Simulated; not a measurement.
SnHEt3 (C6H16Sn), relaxed as a singlet with RKS r2SCAN-D4/def2-SVP, starting from the GFN2-xTB geometry. Force threshold 0.02 eV/Å.

In the def2 sets Sn takes a core potential; there is no spin–orbit coupling.

Start:

```csv
atom,x (Å),y (Å),z (Å)
Sn1,-0.2346,0.1386,0.1231
H2,-1.5594,0.9540,0.8294
C3,1.5865,1.2816,0.6493
C4,1.8204,1.4130,2.1406
H5,1.4973,2.2692,0.2019
H6,2.4376,0.7901,0.1805
H7,2.7162,2.0041,2.3264
H8,0.9810,1.9060,2.6219
H9,1.9539,0.4395,2.6036
C10,-0.5763,0.1190,-2.0640
C11,-0.6920,1.5015,-2.6734
H12,-1.4861,-0.4457,-2.2570
H13,0.2464,-0.4245,-2.5268
H14,-0.8755,1.4223,-3.7442
H15,-1.5136,2.0537,-2.2262
H16,0.2213,2.0719,-2.5264
C17,-0.2107,-1.9049,0.9775
C18,-1.4887,-2.6828,0.7362
H19,-0.0279,-1.8183,2.0465
H20,0.6362,-2.4366,0.5461
H21,-1.4178,-3.6671,1.1972
H22,-2.3435,-2.1668,1.1647
H23,-1.6706,-2.8181,-0.3267
```

Problem. Estimate the energy that the relaxation releases and the steps that it takes.

Solution. 0.13 eV, in 5 steps; 12 s on 2 threads of AMD EPYC 7R13 on a shared host and a share (18 GiB) of an NVIDIA H100 80GB HBM3. No frequencies were taken in this run, so the end may be a saddle point.

Problem. Does the start keep its bonding and symmetry?

Solution. By distances, no bond broke or formed. The bond that changes most is Sn1–C17, from 2.22 to 2.18 Å (atoms count from 1). Point group C3 at the start, C3 at the end, both within 0.05 Å.

Problem. Predict the relaxed structure.

Solution. 
```xyz
23

Sn   -0.277    0.169    0.146
H    -1.618    0.999    0.862
C     1.550    1.254    0.622
C     1.805    1.388    2.121
H     1.481    2.245    0.143
H     2.381    0.724    0.124
H     2.736    1.943    2.331
H     0.987    1.925    2.629
H     1.900    0.405    2.612
C    -0.568    0.101   -2.010
C    -0.681    1.482   -2.653
H    -1.473   -0.500   -2.205
H     0.279   -0.465   -2.435
H    -0.829    1.416   -3.745
H    -1.531    2.054   -2.246
H     0.225    2.087   -2.487
C    -0.191   -1.848    0.959
C    -1.465   -2.655    0.720
H     0.026   -1.762    2.038
H     0.684   -2.345    0.505
H    -1.392   -3.673    1.144
H    -2.345   -2.176    1.179
H    -1.683   -2.770   -0.355
```
Bond lengths: 3 × C–Sn 2.18 Å; 3 × C–C 1.53 Å; 15 × C–H 1.10 Å; 1 × H–Sn 1.73 Å.
